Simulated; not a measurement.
Two members of one family (Same ligands, another metal), computed with an electronic-structure code in the gas phase; def2 core potentials for Ag, no spin–orbit coupling. Binding counts from free atoms in the multiplicity of their measured ground term, without zero-point energy. Names give formal oxidation states. A dash marks a value that wasn't run or was left out as unsound. The structures are stationary points that may keep the symmetry of their start. Remarks come from the PBE and PBE0 runs and from stability tests at other levels; not every state was tested. A HOMO above zero means that the electron is unbound at that level and held by the basis, or that self-interaction error raises the level; the energy of removing that electron tells which.

First: Cu(CO)Me (singlet, charge 0, PBE-D4/def2-SVP geometry).

```xyz
7

Cu    0.0715    0.1112   -0.5724
C     0.2097    0.4624   -2.3538
O     0.2700    0.6858   -3.4786
C    -0.1091   -0.2564    1.3027
H    -1.0540    0.1628    1.7115
H     0.7285    0.1830    1.8862
H    -0.1166   -1.3487    1.5044
```

| level | HOMO (eV) | LUMO (eV) | gap (eV) | vertical EA (eV) | binding per atom (eV) |
| --- | --- | --- | --- | --- | --- |
| PBE-D4/def2-TZVPD | -5.70 | -3.26 | 2.44 | 0.22 | 4.18 |
| PBE0-D4/def2-SVP | -6.40 | -2.16 | 4.24 | – | 4.07 |
| PBE0-D4/def2-TZVP | -6.61 | -2.25 | 4.35 | – | 4.00 |
| PBE0-D4/def2-TZVPD | -6.63 | -2.34 | 4.29 | 0.27 | 4.00 |
| r2SCAN0-D4/def2-TZVP | -6.71 | -2.17 | 4.54 | – | 3.91 |

Metal–donor distances: 2 × C 1.82 to 1.92 Å. Remarks: HOMO above zero (-1 doublet).

Second: Ag(CO)Me (singlet, charge 0, PBE-D4/def2-SVP geometry).

```xyz
7

Ag   -0.2803   -0.3719   -0.4018
C    -1.1848   -1.6012   -1.7238
O    -1.6928   -2.3003   -2.4735
C     0.6556    0.8884    0.9554
H     0.2525    1.9195    0.8806
H     1.7482    0.9324    0.7672
H     0.5016    0.5332    1.9959
```

Question: What does the change do? Estimate second minus first.

Answer: 
| level | Δ HOMO (eV) | Δ LUMO (eV) | Δ gap (eV) | Δ vertical EA (eV) | Δ binding per atom (eV) |
| --- | --- | --- | --- | --- | --- |
| PBE-D4/def2-TZVPD | 0.20 | 0.00 | -0.19 | -0.02 | -0.15 |
| PBE0-D4/def2-SVP | 0.13 | -0.10 | -0.24 | – | -0.17 |
| PBE0-D4/def2-TZVP | 0.24 | 0.00 | -0.24 | – | -0.12 |
| PBE0-D4/def2-TZVPD | 0.24 | 0.06 | -0.19 | -0.05 | -0.12 |
| r2SCAN0-D4/def2-TZVP | 0.23 | 0.01 | -0.22 | – | -0.12 |

Metal–donor distances: 2 × C 2.02 to 2.08 Å. Remarks: HOMO above zero (-1 doublet).

Wall times with 7 atoms in the input: PBE0-D4/def2-SVP single point (2 runs), 0.9 to 1.4 s each; r2SCAN0-D4/def2-TZVP single point (2 runs), 2.6 to 3.8 s each; PBE0-D4/def2-TZVP single point (6 runs), 2.2 to 83 s each; PBE0-D4/def2-TZVPD single point (4 runs), 2.1 to 38 s each; PBE-D4/def2-TZVPD single point (4 runs), 1.5 to 37 s each; PBE-D4/def2-SVP relaxation (2 runs), 4.9 to 38 s each. They ran on 4 threads of Arm Neoverse V1 or Intel Xeon at 2.5 GHz. Launch command: `dft run in.yaml --threads 4 --pin off --events-out ev --progress --plain --max-ram 3916MiB`. The times give a sense of scale, and aren't a controlled comparison. The hosts were shared, so the times are rough. The program was a development build.
